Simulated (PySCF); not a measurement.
**Spinor energies of Np⁶³⁺ (neptunium, charge +63)**

Start: [Ar] 3d10 4s2. Calculated with PySCF 2.14 in an even-tempered Gaussian basis (15 s from 12 bohr⁻², ratio 2.8; 14 p from 15 bohr⁻², ratio 2.8; 8 d from 27 bohr⁻², ratio 2.8; 4 f from 60 bohr⁻², ratio 3): generalised Hartree-Fock with the X2C-1e Hamiltonian and a Gaussian nucleus; one run each with spin-orbit coupling (SO) switched off, then screened by Boettger's factors.

| spinor shell | electrons | ε, spin-free (eV) | ε, screened SO (eV) | weight of nominal j (screened SO) | rms radius, screened SO (bohr) |
| --- | --- | --- | --- | --- | --- |
| 1s1/2 | 2 | -123417.2 | -123338.1 | 1.000 | 0.0150 |
| 2s1/2 | 2 | -26511.4 | -26487.7 | 1.000 | 0.0607 |
| 2p1/2 | 2 | -22681.5 | -25685.1 | 1.000 | 0.0508 |
| 2p3/2 | 4 | -22681.5 | -21625.1 | 1.000 | 0.0604 |
| 3s1/2 | 2 | -9493.0 | -9486.5 | 1.000 | 0.153 |
| 3p1/2 | 2 | -8405.4 | -9134.8 | 1.000 | 0.145 |
| 3p3/2 | 4 | -8405.4 | -8142.3 | 1.000 | 0.162 |
| 3d3/2 | 4 | -7497.2 | -7618.1 | 1.000 | 0.140 |
| 3d5/2 | 6 | -7497.2 | -7415.3 | 1.000 | 0.144 |
| 4s1/2 | 2 | -4636.7 | -4635.2 | 1.000 | 0.314 |

```csv
quantity,spin-free,screened SO
E (hartree),-25284.72247,-25371.51088
M_J,0,0
⟨J²⟩,0.000,0.000
⟨L²⟩,0.000,0.179
⟨S²⟩,0.000,0.179
```

Breit and QED terms are absent; they matter most for the inner s and p1/2 levels.

Densities and radii are taken from the X2C orbitals without a picture-change correction, which distorts them close to the nucleus.

Without spin-orbit coupling the j labels of p, d and f shells carry no meaning; the spin-free column gives the mean over the occupied spinors of each nl shell.
